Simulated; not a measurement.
The program was given this input:
Input:
```yaml
crystal:
  periodic: [false, false, false]
  atoms:
    - {symbol: C, position_ang: [-1.08267077, -0.02114820, -0.03195800]}
    - {symbol: Cl, position_ang: [0.64065512, 0.01251415, 0.01891069]}
    - {symbol: H, position_ang: [-1.42859924, -0.67442261, -0.85033520]}
    - {symbol: H, position_ang: [-1.48611056, -0.40516877, 0.91985068]}
    - {symbol: H, position_ang: [-1.48040265, 0.99374007, -0.19924927]}
basis:
  gaussian:
    orbitals: def2-SVP
hamiltonian:
  xc: {name: B2GP-PLYP}
total_charge: 1
magnetization: {spin_polarized: true, initial_magnetization: 1}
```

**Question.** Estimate the total energy that B2GP-PLYP/def2-SVP returns for this input.

**Answer.** -499.259626 Ha

**Question.** Estimate the unscaled frozen-core MP2 correlation energy (same-spin plus opposite-spin, before the functional's weight of 0.36) that B2GP-PLYP/def2-SVP returns for this input.

**Answer.** -0.3020 Eh

**Question.** Predict the number of basis functions from B2GP-PLYP/def2-SVP.

**Answer.** 47

**Question.** What is the computed SCF-reference <S^2> (B2GP-PLYP/def2-SVP)?

**Answer.** 0.755
